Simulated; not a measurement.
Consider the cleavage of the Si–Zn bond: `[CH3][Zn][SiH2]Cl` + `BN[SiH2][SiH3]` → `BN([SiH2][SiH3])[SiH2]Cl` + `[CH3][ZnH]`.

Program: an electronic-structure code. Geometries: PBE0-D4/def2-TZVP. ΔE: electronic, gas phase. CCSD(T)/CBS is the MP2 limit (def2-TZVPP, def2-QZVPP) plus CCSD(T) − MP2 in def2-TZVPP, frozen cores. DFT in def2-TZVPP. Scalar relativity is left out up to krypton. One conformer a species, not always the lowest.

```tsv
level	ΔE (kcal/mol)
r2SCAN	-6.6
PBE0	-3.5
```

(1) What does CCSD(T)/CBS give? (An estimate is asked.)

Largest T1 diagnostic among the species: 0.014.

Results:

(1) The calculation gave: -8.4 kcal/mol. The listed levels differ from it by 1.8, 4.9 kcal/mol.

From PBE to PBE0 (25 % exact exchange), in def2-TZVPP and without D4, ΔE moves by −1.6 kcal/mol. The D4 term adds −4.4 kcal/mol with B3LYP and −2.5 kcal/mol with PBE0; it sums over pairs of atoms, weighted by their polarisabilities, and B3LYP, whose exchange is more repulsive, gets the larger term. In def2-TZVPP, CCSD(T) changes the Hartree–Fock value by −1.9 kcal/mol (the triples alone add −0.4 kcal/mol) and MP2 changes it by −3.7 kcal/mol.

B3LYP here is the variant with VWN-RPA as its local correlation; programs differ in this.

CCSD(T)/CBS has its own doubt, a few kJ/mol, so smaller differences from it don't rank the levels.

Wall-clock times of runs on species here (6 to 15 atoms): PBE0-D4/def2-TZVPP single point (4 runs), 1 to 6.5 s each on 2 to 4 threads, plus one NVIDIA H100 GPU for one of the runs; PBE0-D4/def2-TZVP vibrational analysis (3 runs), 20 s to 2.1 min each on 4 threads. They ran on various AMD EPYC and Arm Neoverse processors. The hosts and some GPUs were shared with other jobs. The program was a development build.
